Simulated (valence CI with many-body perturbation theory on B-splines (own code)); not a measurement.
## Og¹⁴⁺: calculated level list

Calculated by valence CI with perturbative core correlation (CI+MBPT): four valence electrons over a frozen Dirac-Fock core [Rn] 5f14, radial functions for each j: 7 s, 7 p, 8 d, 6 f, 4 g, 1 h, with the one-electron correlation potential Σ1 (screened to all orders), the two-electron term Σ2, the three-electron term Σ3, Breit, model QED; selected single and double excitations, second order for the rest, scaled by the run's own slope (own B-spline code, finite nucleus).

No measured levels were compared; by estimate terms of the open shell hold to 2 to 4 % of their energy, and close levels can change places. Excitations out of the core, of the other parity, are not computed and may begin above about 50.9 eV (a cautious bound); beyond it only levels of the ground parity were kept, without lifetimes. The start configuration was taken from a lighter ion of the sequence.

Levels 1 to 45 of 88, with energies above the lowest level, (6d3/2^4) J=0. "Leading %" is the weight of the configuration and term that name the level; weights of strongly mixed levels are sums over their largest components and can fall short. In the jj column 3d3/2^4 stands for four electrons in 3d with j = 3/2. Lifetimes count E1, E2, E3, M1 and M2 decay at the calculated energies, and are blank where another channel may lead or the interval is too uncertain; long ones can be off by a factor of two.

| No. | Configuration | Term | J | E (cm⁻¹) | Leading % | Leading jj | Lifetime | Second component |
| --- | --- | --- | --- | --- | --- | --- | --- | --- |
| 1 | 6d4 | 3P | 0 | 0 | 59 | 6d3/2^4 (98 %) |  | 27 % 6d4 5D |
| 2 | 6d4 | 5D | 1 | 61891 | 59 | 6d3/2^3 6d5/2 (98 %) | 166 μs | 41 % 6d4 3P |
| 3 | 6d4 | 3F | 4 | 78200 | 28 | 6d3/2^3 6d5/2 (98 %) |  | 24 % 6d4 3H |
| 4 | 6d4 | 5D | 2 | 79165 | 36 | 6d3/2^3 6d5/2 (93 %) | 8.40 ms | 17 % 6d4 3D |
| 5 | 6d4 | 3F | 3 | 83667 | 29 | 6d3/2^3 6d5/2 (94 %) | 391 ms | 20 % 6d4 3G |
| 6 | 6d4 | 5D | 0 | 135560 | 66 | 6d3/2^2 6d5/2^2 (97 %) | 62.4 μs | 21 % 6d4 1S |
| 7 | 6d4 | 5D | 2 | 135770 | 51 | 6d3/2^2 6d5/2^2 (94 %) | 91.2 μs | 15 % 6d4 3F |
| 8 | 6d4 | 3H | 4 | 139810 | 40 | 6d3/2^2 6d5/2^2 (98 %) | 162 μs | 36 % 6d4 5D |
| 9 | 6d4 | 5D | 3 | 140880 | 49 | 6d3/2^2 6d5/2^2 (93 %) | 161 μs | 32 % 6d4 3G |
| 10 | 6d4 | 3H | 5 | 147230 | 67 | 6d3/2^2 6d5/2^2 (99 %) | 309 μs | 33 % 6d4 3G |
| 11 | 6d4 | 3P | 1 | 150170 | 41 | 6d3/2^2 6d5/2^2 (95 %) | 158 μs | 40 % 6d4 3D |
| 12 | 6d4 | 1I | 6 | 152080 | 52 | 6d3/2^2 6d5/2^2 (99 %) | 139 ms | 47 % 6d4 3H |
| 13 | 6d4 | 3F | 3 | 155460 | 44 | 6d3/2^2 6d5/2^2 (97 %) | 229 μs | 23 % 6d4 3D |
| 14 | 6d4 | 3F | 2 | 157010 | 31 | 6d3/2^2 6d5/2^2 (96 %) | 495 μs | 30 % 6d4 3P |
| 15 | 6d4 | 3G | 4 | 157360 | 54 | 6d3/2^2 6d5/2^2 (98 %) | 704 μs | 39 % 6d4 1G |
| 16 | 6d4 | 3F | 2 | 172330 | 51 | 6d3/2^2 6d5/2^2 (96 %) | 114 μs | 28 % 6d4 3P |
| 17 | 6d4 | 3F | 4 | 177960 | 64 | 6d3/2^2 6d5/2^2 (96 %) | 392 μs | 26 % 6d4 1G |
| 18 | 6d4 | 1D | 2 | 191250 | 41 | 6d3/2^2 6d5/2^2 (92 %) | 1.04 ms | 30 % 6d4 3P |
| 19 | 6d4 | 3P | 0 | 208200 | 58 | 6d3/2^2 6d5/2^2 (80 %) | 218 μs | 41 % 6d4 1S |
| 20 | 6d4 | 5D | 4 | 214080 | 37 | 6d3/2 6d5/2^3 (95 %) | 70.4 μs | 23 % 6d4 3H |
| 21 | 6d4 | 3F | 3 | 214650 | 42 | 6d3/2 6d5/2^3 (96 %) | 62.4 μs | 30 % 6d4 5D |
| 22 | 6d4 | 3D | 1 | 220260 | 51 | 6d3/2 6d5/2^3 (96 %) | 50.2 μs | 27 % 6d4 3P |
| 23 | 6d4 | 3G | 5 | 223030 | 66 | 6d3/2 6d5/2^3 (99 %) | 127 μs | 33 % 6d4 3H |
| 24 | 6d4 | 3H | 6 | 224970 | 52 | 6d3/2 6d5/2^3 (99 %) | 148 μs | 47 % 6d4 1I |
| 25 | 6d4 | 3F | 2 | 230220 | 47 | 6d3/2 6d5/2^3 (94 %) | 77.9 μs | 36 % 6d4 3P |
| 26 | 6d4 | 3D | 3 | 233710 | 35 | 6d3/2 6d5/2^3 (97 %) | 105 μs | 33 % 6d4 1F |
| 27 | 6d4 | 1S | 0 | 244020 | 77 | 6d3/2 6d5/2^3 (77 %) | 137 μs | 17 % 6d4 3P |
| 28 | 6d4 | 3P | 1 | 248740 | 88 | 6d3/2 6d5/2^3 (97 %) | 83.2 μs | 8 % 6d4 3D |
| 29 | 6d4 | 3F | 3 | 249840 | 65 | 6d3/2 6d5/2^3 (98 %) | 120 μs | 30 % 6d4 1F |
| 30 | 6d4 | 1G | 4 | 252010 | 64 | 6d3/2 6d5/2^3 (96 %) | 101 μs | 23 % 6d4 3F |
| 31 | 6d4 | 1D | 2 | 255070 | 59 | 6d3/2 6d5/2^3 (88 %) | 111 μs | 27 % 6d4 3P |
| 32 | 6d3 7s | 5F | 1 | 278810 | 54 | 6d3/2^3 7s (94 %) | 19.4 μs | 35 % 6d3 7s 3D |
| 33 | 6d3 7s | 5F | 2 | 285850 | 28 | 6d3/2^3 7s (94 %) | 9.03 μs | 26 % 6d3 7s 3D |
| 34 | 6d4 | 3F | 4 | 299370 | 46 | 6d5/2^4 (97 %) | 47.0 μs | 22 % 6d4 1G |
| 35 | 6d4 | 1D | 2 | 309190 | 33 | 6d5/2^4 (92 %) | 46.5 μs | 24 % 6d4 3D |
| 36 | 6d4 | 3P | 0 | 339140 | 50 | 6d5/2^4 (91 %) | 35.6 μs | 46 % 6d4 1S |
| 37 | 6d3 7s | 5F | 3 | 342630 | 72 | 6d3/2^2 6d5/2 7s (96 %) | 10.4 μs | 13 % 6d3 7s 3D |
| 38 | 6d3 7s | 5F | 2 | 344560 | 52 | 6d3/2^2 6d5/2 7s (94 %) | 10.8 μs | 19 % 6d3 7s 5P |
| 39 | 6d3 7s | 5P | 1 | 350630 | 51 | 6d3/2^2 6d5/2 7s (97 %) | 11.0 μs | 32 % 6d3 7s 3P |
| 40 | 6d3 7s | 3G | 4 | 355140 | 41 | 6d3/2^2 6d5/2 7s (94 %) | 10.7 μs | 33 % 6d3 7s 5F |
| 41 | 6d3 7s | 3G | 5 | 358810 | 43 | 6d3/2^2 6d5/2 7s (96 %) | 7.85 μs | 25 % 6d3 7s 3H |
| 42 | 6d3 7s | 3F | 2 | 359300 | 55 | 6d3/2^2 6d5/2 7s (97 %) | 5.38 μs | 22 % 6d3 7s 5P |
| 43 | 6d3 7s | 3G | 3 | 365230 | 53 | 6d3/2^2 6d5/2 7s (97 %) | 7.59 μs | 34 % 6d3 7s 3F |
| 44 | 6d3 7s | 1P | 1 | 366510 | 35 | 6d3/2^2 6d5/2 7s (92 %) | 5.76 μs | 32 % 6d3 7s 3P |
| 45 | 6d3 7s | 3H | 4 | 366680 | 43 | 6d3/2^2 6d5/2 7s (97 %) | 7.09 μs | 34 % 6d3 7s 1G |

The ionisation energy to 6d3 4F_3/2 of the next ion comes out as 254.21 eV. All 88 levels together are meant to be complete up to 410580 cm⁻¹.

Run time: the run behind this took 6.5 min (wall time) on one thread of Intel Xeon at 2.3 GHz. The host was shared with other jobs, which can slow a run.
